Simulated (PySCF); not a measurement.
# Po(2+) (polonium, charge +2) across methods

[Xe] 4f14 5d10 6s1 6p3, high-spin 5S determinant (an excited configuration). Calculation: PySCF 2.14, in x2c-TZVPPall with one added diffuse shell each of s, p, d, f type (12s8p7d4f, 99 functions); scalar relativity by spin-free X2C-1e.

| method | E (hartree) | mean ε 5d β (eV) | mean ε 6s α (eV) | mean ε 6p α (eV) | Σ⟨r²⟩ (bohr²) | ⟨S²⟩ |
| --- | --- | --- | --- | --- | --- | --- |
| UHF | -22190.32865 | -61.662 | -43.846 | -27.730 | 54.05 | 6.007 |
| BLYP | -22197.65 | -52.063 | -35.679 | -22.827 | 53.95 | 6.001 |
| r2SCAN | -22196.46 | -53.026 | -36.955 | -23.673 | 53.66 | 6.005 |
| B97-3 | -22195.89 | -55.149 | -38.163 | -24.364 | 53.62 | 6.002 |
| PBE | -22196.53 | -52.274 | -36.028 | -23.188 | 53.85 | 6.002 |
| PW91 | -22198.49 | -52.329 | -36.107 | -23.248 | 53.85 | 6.002 |
| PBE0 | -22196.23 | -54.945 | -38.224 | -24.495 | 53.76 | 6.003 |
| LDA | -22183.31 | -52.463 | -36.226 | -23.293 | 53.80 | 6.002 |

Spin-orbit coupling, which splits the p, d and f shells strongly at this Z, is absent. Spin-orbit coupling is strong in this species (close to jj coupling), so the high-spin LS determinant is a model state, not a physical level.
